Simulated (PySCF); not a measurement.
## Finite-field polarisability of I⁻ (iodine, charge -1)

[Xe], closed-shell 1S. All numbers are calculated (PySCF 2.14, scalar relativity through the core potential, in aug-cc-pVTZ-PP with one added diffuse shell each of d, f type with ECP28MDF (6s5p5d3f, 67 functions)). Frozen: 4s2 4p6 4d10. Energy changes in a uniform field (μhartree):

```tsv
axis	F (au)	HF	MP2	CCSD	CCSD(T)
x	0.0018	-100.069	-109.637	-108.440	-111.288
x	0.0036	-400.591	-438.986	-434.193	-445.637
```

Question: Derive α along x at CCSD(T) from the two fields.

Answer: With ΔE = −αF²/2 − γF⁴/24, α = −(16 ΔE(F) − ΔE(2F))/(6F²) = 68.67 bohr³.

Question: And the mean polarisability at each level?

Answer: HF 61.75, MP2 67.65, CCSD 66.92, CCSD(T) 68.67 bohr³.

The polarisability of an anion needs two sets of diffuse s and p functions; this basis lacks them, so these values show the method and not the converged property.
